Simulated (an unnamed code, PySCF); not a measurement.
Reaction R1 + R2 → P1 + P2, each structure at its B3LYP-D3(BJ)/def2-TZVP stationary point, reached from a drawn start (curvature not checked).
P1, H2O (SMILES O) (charge 0, multiplicity 1):
```xyz
3

O      0.00000     0.00000     0.38961
H      0.00000     0.76499    -0.19486
H      0.00000    -0.76499    -0.19486
```
R1, H2S (SMILES S) (charge 0, multiplicity 1, Z-matrix in Å and degrees):
```
S
H 1 1.3426
H 1 1.3426 2 92.55
```
R2, ClCuH2O (SMILES O.[Cl][Cu]) (charge 0, multiplicity 1, Z-matrix in Å and degrees):
```
O
H 1 0.9619
H 1 0.9619 2 109.41
Cu 1 1.9598 2 125.30 3 -180.00
Cl 4 2.0900 2 162.67 1 -180.00
```
P2, ClCuH2S (SMILES S.[Cl][Cu]) (charge 0, multiplicity 1):
```xyz
5

Cl    -3.10183    -0.25886    -0.30129
Cu    -1.00011    -0.23393    -0.27228
S      1.20248    -0.22460    -0.26142
H      1.44973     1.09999    -0.21938
H      1.44973    -0.38259     1.05438
```

P less R. No zero-point or thermal terms; no spin–orbit coupling. One arrangement of each flexible species, with no search for the lowest. No counterpoise correction.

Correlated levels freeze the cores. CBS: X⁻³ extrapolation of the correlation energy, Hartree–Fock from the larger set.

Programs: unnamed code (Gaussian basis) for Hartree–Fock, density functionals and correlated methods; PySCF for the D3/D4 terms. No computed number here is a measurement.

### Question
What reaction energy does SVWN5/def2-TZVPPD give?

### Answer
-9.1 kcal/mol

### Question
What is the computed reaction energy (revPBE-D4/def2-TZVPPD)?

### Answer
-9.7 kcal/mol

### Question
Estimate the reaction energy that CCSD(T)/CBS(def2-TZVPPD, def2-QZVPPD) returns for this input.

### Answer
-5.2 kcal/mol

The unnamed code is a first-principles code.
